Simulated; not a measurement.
Molecular dynamics of TiH₄C₁₆Cl₄

Input file:

```yaml
accuracy: low
crystal:
  lattice:
    - [5.048742, 0.0, 0.0]
    - [2.524371, 4.372339, 0.0]
    - [0.0, 0.0, 19.676426]
  atoms:
    - { symbol: H, position: [0.1666667, 0.1666667, 0.0508222] }
    - { symbol: H, position: [0.6666667, 0.1666667, 0.0508222] }
    - { symbol: H, position: [0.1666667, 0.6666667, 0.0508222] }
    - { symbol: H, position: [0.6666667, 0.6666667, 0.0508222] }
    - { symbol: C, position: [0.1666667, 0.1666667, 0.1067267] }
    - { symbol: C, position: [0.6666667, 0.1666667, 0.1067267] }
    - { symbol: C, position: [0.1666667, 0.6666667, 0.1067267] }
    - { symbol: C, position: [0.6666667, 0.6666667, 0.1067267] }
    - { symbol: C, position: [-0.1666667, 0.3333333, 0.1329146] }
    - { symbol: C, position: [0.3333333, 0.3333333, 0.1329146] }
    - { symbol: C, position: [-0.1666667, 0.8333333, 0.1329146] }
    - { symbol: C, position: [0.3333333, 0.8333333, 0.1329146] }
    - { symbol: C, position: [-0.1666667, 0.3333333, 0.2114785] }
    - { symbol: C, position: [0.3333333, 0.3333333, 0.2114785] }
    - { symbol: C, position: [-0.1666667, 0.8333333, 0.2114785] }
    - { symbol: C, position: [0.3333333, 0.8333333, 0.2114785] }
    - { symbol: C, position: [0.0, 0.0, 0.2376664] }
    - { symbol: C, position: [0.5, 0.0, 0.2376664] }
    - { symbol: C, position: [0.0, 0.5, 0.2376664] }
    - { symbol: C, position: [0.5, 0.5, 0.2376664] }
    - { symbol: Ti, position: [0.6323875, 0.7030522, 0.4928401] }
    - { symbol: Cl, position: [0.6523693, 1.0980025, 0.4561154] }
    - { symbol: Cl, position: [0.2177942, 0.7230672, 0.4561154] }
    - { symbol: Cl, position: [1.0270202, 0.2885057, 0.4561154] }
    - { symbol: Cl, position: [0.6323875, 0.7030522, 0.6031243] }
basis:
  ecutwfc: 420.0
kpoints:
  mp_grid: { grid: [2, 2, 1] }
hamiltonian:
  xc: pbesol
  pseudopotentials: { kind: paw, paw: { folder: soft_1 } }
scf:
  occupations: { method: fermi_dirac, width: 0.02 }
  lower_state_search: "off"
md:
  timestep: 0.5
  n_steps: 160
  ensemble: nve
  initial_velocities: zero
  seed: 765576
  initial_site_velocities:
    - { site: 20, velocity: [0.004101, 0.0, -0.004887] }
    - { site: 21, velocity: [0.004101, 0.0, -0.004887] }
    - { site: 22, velocity: [0.004101, 0.0, -0.004887] }
    - { site: 23, velocity: [0.004101, 0.0, -0.004887] }
    - { site: 24, velocity: [0.004101, 0.0, -0.004887] }
  constraints: [{ sites: [0, 1, 2, 3, 4, 5, 6, 7, 8, 9, 10, 11] }]
```

Command:

```bash
$ dft run input.yaml --threads 1 --pin off --max-ram 3072MiB --backend cpu --events-out ev --progress --plain --runs-dir out
```

It starts from an unrelaxed structure (largest force component 4.80 eV/Å).

Output, in part (step lines):

```
md step     0: t =     0.00 fs  T =   238.1 K  F+E_penalty+E_count = -10721.08820380 eV  E_kin = 0.400042 eV  conserved = -10720.68816212 eV  (38 SCF iters)
md step     1: t =     0.50 fs  T =   248.4 K  F+E_penalty+E_count = -10721.10561647 eV  E_kin = 0.417424 eV  conserved = -10720.68819293 eV  (15 SCF iters)
md step     2: t =     1.00 fs  T =   279.0 K  F+E_penalty+E_count = -10721.15712892 eV  E_kin = 0.468843 eV  conserved = -10720.68828607 eV  (17 SCF iters)
md step     3: t =     1.50 fs  T =   329.0 K  F+E_penalty+E_count = -10721.24124809 eV  E_kin = 0.552805 eV  conserved = -10720.68844316 eV  (16 SCF iters)
md step     4: t =     2.00 fs  T =   396.8 K  F+E_penalty+E_count = -10721.35545866 eV  E_kin = 0.666791 eV  conserved = -10720.68866789 eV  (16 SCF iters)
md step     5: t =     2.50 fs  T =   480.4 K  F+E_penalty+E_count = -10721.49618836 eV  E_kin = 0.807227 eV  conserved = -10720.68896136 eV  (8 SCF iters)
md step     6: t =     3.00 fs  T =   577.0 K  F+E_penalty+E_count = -10721.65881587 eV  E_kin = 0.969503 eV  conserved = -10720.68931286 eV  (5 SCF iters)
md step     7: t =     3.50 fs  T =   683.3 K  F+E_penalty+E_count = -10721.83783335 eV  E_kin = 1.148139 eV  conserved = -10720.68969432 eV  (4 SCF iters)
[... lines left out ...]
md step   160: t =    80.00 fs  T =   650.2 K  F+E_penalty+E_count = -10721.78145485 eV  E_kin = 1.092574 eV  conserved = -10720.68888041 eV  (15 SCF iters)
```

The steps, from the saved trajectory:

```json
{"time (fs)": "0.0", "T (K)": "238", "potential energy less start (eV)": "0.000", "conserved less start (meV/atom)": "0.00"}
{"time (fs)": "2.5", "T (K)": "480", "potential energy less start (eV)": "-0.408", "conserved less start (meV/atom)": "-0.03"}
{"time (fs)": "5.0", "T (K)": "1025", "potential energy less start (eV)": "-1.325", "conserved less start (meV/atom)": "-0.10"}
{"time (fs)": "7.5", "T (K)": "1483", "potential energy less start (eV)": "-2.095", "conserved less start (meV/atom)": "-0.14"}
{"time (fs)": "10.0", "T (K)": "1615", "potential energy less start (eV)": "-2.317", "conserved less start (meV/atom)": "-0.14"}
{"time (fs)": "12.5", "T (K)": "1421", "potential energy less start (eV)": "-1.990", "conserved less start (meV/atom)": "-0.10"}
{"time (fs)": "15.0", "T (K)": "1061", "potential energy less start (eV)": "-1.384", "conserved less start (meV/atom)": "-0.07"}
{"time (fs)": "17.5", "T (K)": "730", "potential energy less start (eV)": "-0.827", "conserved less start (meV/atom)": "-0.04"}
{"time (fs)": "20.0", "T (K)": "583", "potential energy less start (eV)": "-0.580", "conserved less start (meV/atom)": "-0.03"}
{"time (fs)": "22.5", "T (K)": "689", "potential energy less start (eV)": "-0.759", "conserved less start (meV/atom)": "-0.04"}
{"time (fs)": "25.0", "T (K)": "1016", "potential energy less start (eV)": "-1.308", "conserved less start (meV/atom)": "-0.06"}
{"time (fs)": "27.5", "T (K)": "1436", "potential energy less start (eV)": "-2.015", "conserved less start (meV/atom)": "-0.09"}
{"time (fs)": "30.0", "T (K)": "1764", "potential energy less start (eV)": "-2.568", "conserved less start (meV/atom)": "-0.12"}
{"time (fs)": "32.5", "T (K)": "1821", "potential energy less start (eV)": "-2.663", "conserved less start (meV/atom)": "-0.14"}
{"time (fs)": "35.0", "T (K)": "1533", "potential energy less start (eV)": "-2.179", "conserved less start (meV/atom)": "-0.12"}
{"time (fs)": "37.5", "T (K)": "1032", "potential energy less start (eV)": "-1.336", "conserved less start (meV/atom)": "-0.06"}
{"time (fs)": "40.0", "T (K)": "666", "potential energy less start (eV)": "-0.719", "conserved less start (meV/atom)": "-0.01"}
{"time (fs)": "42.5", "T (K)": "714", "potential energy less start (eV)": "-0.801", "conserved less start (meV/atom)": "-0.01"}
{"time (fs)": "45.0", "T (K)": "1153", "potential energy less start (eV)": "-1.539", "conserved less start (meV/atom)": "-0.07"}
{"time (fs)": "47.5", "T (K)": "1665", "potential energy less start (eV)": "-2.402", "conserved less start (meV/atom)": "-0.13"}
{"time (fs)": "50.0", "T (K)": "1925", "potential energy less start (eV)": "-2.838", "conserved less start (meV/atom)": "-0.14"}
{"time (fs)": "52.5", "T (K)": "1834", "potential energy less start (eV)": "-2.686", "conserved less start (meV/atom)": "-0.12"}
{"time (fs)": "55.0", "T (K)": "1491", "potential energy less start (eV)": "-2.107", "conserved less start (meV/atom)": "-0.09"}
{"time (fs)": "57.5", "T (K)": "1081", "potential energy less start (eV)": "-1.418", "conserved less start (meV/atom)": "-0.05"}
{"time (fs)": "60.0", "T (K)": "786", "potential energy less start (eV)": "-0.921", "conserved less start (meV/atom)": "-0.03"}
{"time (fs)": "62.5", "T (K)": "723", "potential energy less start (eV)": "-0.815", "conserved less start (meV/atom)": "-0.03"}
{"time (fs)": "65.0", "T (K)": "913", "potential energy less start (eV)": "-1.135", "conserved less start (meV/atom)": "-0.04"}
{"time (fs)": "67.5", "T (K)": "1274", "potential energy less start (eV)": "-1.742", "conserved less start (meV/atom)": "-0.07"}
{"time (fs)": "70.0", "T (K)": "1643", "potential energy less start (eV)": "-2.363", "conserved less start (meV/atom)": "-0.11"}
{"time (fs)": "72.5", "T (K)": "1822", "potential energy less start (eV)": "-2.666", "conserved less start (meV/atom)": "-0.14"}
{"time (fs)": "75.0", "T (K)": "1663", "potential energy less start (eV)": "-2.397", "conserved less start (meV/atom)": "-0.14"}
{"time (fs)": "77.5", "T (K)": "1185", "potential energy less start (eV)": "-1.594", "conserved less start (meV/atom)": "-0.10"}
{"time (fs)": "80.0", "T (K)": "650", "potential energy less start (eV)": "-0.693", "conserved less start (meV/atom)": "-0.03"}
```

The run went to its last step. The conserved energy stayed within 0.14 meV per atom of its start (net change -0.029 meV per atom), so the integration is sound. A run of 0.08 ps of so small a system gives no equilibrium averages. Limits of this set-up: coarse k mesh, slab without dipole correction, no dispersion correction for a molecule that may bind weakly, PAW files made for another functional, low accuracy level.

Mean squared displacements from the first frame to the last: H 0.00 Å², C 0.00 Å², Ti 0.11 Å², Cl 0.62 Å².

Last frame:

```xyz
25
Lattice="5.0487 0.0000 0.0000 2.5244 4.3723 0.0000 0.0000 0.0000 19.6764" Properties=species:S:1:pos:R:3
H 1.262 0.729 1.000
H 3.787 0.729 1.000
H 2.524 2.915 1.000
H 5.049 2.915 1.000
C 1.262 0.729 2.100
C 3.787 0.729 2.100
C 2.524 2.915 2.100
C 5.049 2.915 2.100
C 0.000 1.457 2.615
C 2.524 1.457 2.615
C 1.262 3.644 2.615
C 3.787 3.644 2.615
C -0.001 1.457 4.169
C 2.525 1.458 4.180
C 1.264 3.643 4.168
C 3.787 3.644 4.172
C 0.000 -0.002 4.671
C 2.526 -0.003 4.668
C 1.261 2.187 4.670
C 3.787 2.189 4.669
Ti 5.296 3.074 9.627
Cl 6.161 4.521 8.242
Cl 3.611 3.101 8.241
Cl 6.116 1.602 8.241
Cl 5.295 3.074 12.020
```

Time of the run: 18 min on 1 thread of Intel(R) Xeon(R) Platinum 8175M CPU @ 2.50GHz (Skylake/Cascade Lake), on a shared host, peak memory 0.81 GiB.
